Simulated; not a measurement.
Input (BHLYP/def2-TZVPD):

Input:
```yaml
crystal:
  periodic: [false, false, false]
  atoms:
    - {symbol: Zn, position_ang: [-0.00000000, -0.00000000, -1.53611285]}
    - {symbol: I, position_ang: [0.00000000, 0.00000000, 0.86949784]}
basis:
  gaussian:
    orbitals: def2-TZVPD
hamiltonian:
  xc: {name: BHLYP}
total_charge: 1
magnetization: {spin_polarized: true, initial_magnetization: 2}
```

End of the output:

```
integrals: 0.06 GiB planned
950 factors; integrals over basis functions are off by at most 5.9e-4 eV
mean field: 0.72 GiB planned
mean field evaluation 1: about -56508.3472 eV, gradient 1.5e1 eV
mean field evaluation 2: about -56508.8238 eV, gradient 1.6e1 eV
mean field evaluation 4: about -56509.3532 eV, gradient 6.9e-1 eV
mean field evaluation 8: about -56509.4588 eV, gradient 2.0e-1 eV
mean field evaluation 16: about -56509.4591 eV, gradient 1.1e-4 eV
mean field -56509.45909978 eV, -2076.6843184298 hartree, gradient 2.1e-5 eV, S^2 2.005533; 0 other end points of the search recorded, 0 dependent functions left out
reference -56509.45922849 eV, -2076.6843231597 hartree; 28, 26 occupied and 82, 84 virtual orbitals, 950 factors
Total energy: -56509.45922849 eV, -2076.6843231597 hartree
```

This state (charge 1, triplet) is run at the relaxed geometry of the species with charge 1 and multiplicity 1, and is a spin state other than that species' own.
